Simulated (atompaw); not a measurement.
# actinium: one change to a PAW (atompaw) potential, before and after

atompaw 4.2.0.5 input, output lines left out:

```
Ac 89
GGA-PBESOL scalarrelativistic loggrid 2001 logderivrange -4 5 226
7 7 6 5 0 0
7 0 1
7 1 0
6 2 1
5 3 0
0 0 0
c
c
c
c
c
c
v
c
c
c
c
v
v
c
c
c
v
c
v
3
3.00 2.45 2.85 1.75
y
1
n
n
y
1.5
n
y
2.15
n
custom polynom vanderbiltortho gaussian
4 -0.5 troulliermartins
3.00
3.00
3.00
3.00
3.00
3.00
3.00
3.00
```

Change: all radii scaled by about 1.17 (s 3.50, p 3.50, d 3.50, f 3.50 bohr); local potential troulliermartins scheme with l = 4 at -0.5 Ry, radius 3.34 bohr; augmentation gaussian compensation charge, radius 2.86 bohr; PAW radius 3.50 bohr; waves and projectors: custom polynom vanderbiltortho; core correction smooth core density matched at 2.04 bohr.

Cutoffs: the cutoffs (Ry, on a coarse ladder) from which the occupation-weighted sum of valence levels, in a spherical-Bessel basis at the reference potential, stays within 10 and 1 mRy of its value at 400 Ry; they do not see the model core or the augmentation charge, which bear on the density cutoff.

Question: What does the change do?

Answer: The potential gets softer (8 Ry and 15 Ry → 6 Ry and 12 Ry); both files keep a bound ghost (s). A larger radius leaves more room for a smooth pseudo-wave, so fewer plane waves are needed.

| quantity | base | changed |
| --- | --- | --- |
| cutoff, loose | 8 Ry | 6 Ry |
| cutoff, tight | 15 Ry | 12 Ry |
| loose cutoff by channel (10 mRy a level) | s 6 Ry, p 6 Ry, d 8 Ry | s 6 Ry, p 6 Ry, d 6 Ry |
| bound ghosts | s | s |
| lowest overlap eigenvalue by channel | s 0.42, p 0.85, d 0.94, f 0.93 | s 0.09, p 0.84, d 0.88, f 0.97 |

Base: The cutoffs count occupied waves only; the empty 5f level needs 12 Ry at the loose tolerance. A true bound ghost makes a file unfit for plane-wave use even where its test errors are small: the radial tests pick states by their node count and pass the ghost by. The cutoffs see the waves, projectors and local potential, not the compensation charge or the core.

Of two timed runs behind this, the shorter needed 8.6 s of wall time and the longer 8.7 s, on one thread (processor not recorded).
